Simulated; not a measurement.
The chlorine ion Cl+, configuration [He] 2s2 2p4 3s2 3p4 4p2 (not the ground configuration). Method: scalar-relativistic Kohn-Sham, BLYP, spin-unpolarised, spherical densities, finite nucleus; Fermi nuclear charge, rms radius 3.3654 fm; computed with a radial shooting solver on a logarithmic mesh with Libxc functionals.

Normalised radial functions P(r) = r R(r), r in bohr:

```
   r/bohr * 2s, o 2p (the largest magnitude, 1.61, reaches the edge; | marks zero, & curves that meet)
 0.003851                             o *
 0.005054                             o  *
 0.006581                             o   *
  0.00857                             o    *
  0.01125                             o     *
  0.01465                             |o      *
  0.01907                             |o       *
  0.02483                             |o         *
   0.0326                             | o         *
  0.04245                             |   o        *
  0.05527                             |    o       *
  0.07255                             |       o  *
  0.09447                             |      *    o
    0.123                             *               o
   0.1615                    *        |                   o
   0.2102           *                 |                       o
   0.2738     *                       |                         o
   0.3565  *                          |                        o
   0.4679     *                       |                    o
   0.6093            *                |              o
   0.7933                    *        |       o
    1.041                          *  |  o
    1.356                            *|o
    1.766                             &
    2.318                             &
    3.018                             &
    3.929                             &
    5.117                             &
    6.716                             &
    8.745                             &
    11.39                             &
```

2s: eigenvalue -330.29 eV, 1 radial node at r = 0.123 bohr, <r> = 0.426 bohr, 90 % of the charge inside 0.662 bohr. 2p: eigenvalue -274.40 eV, 0 radial nodes, <r> = 0.382 bohr, 90 % of the charge inside 0.628 bohr.

The run behind this needed 0.09 s of wall time on one thread (processor not recorded).
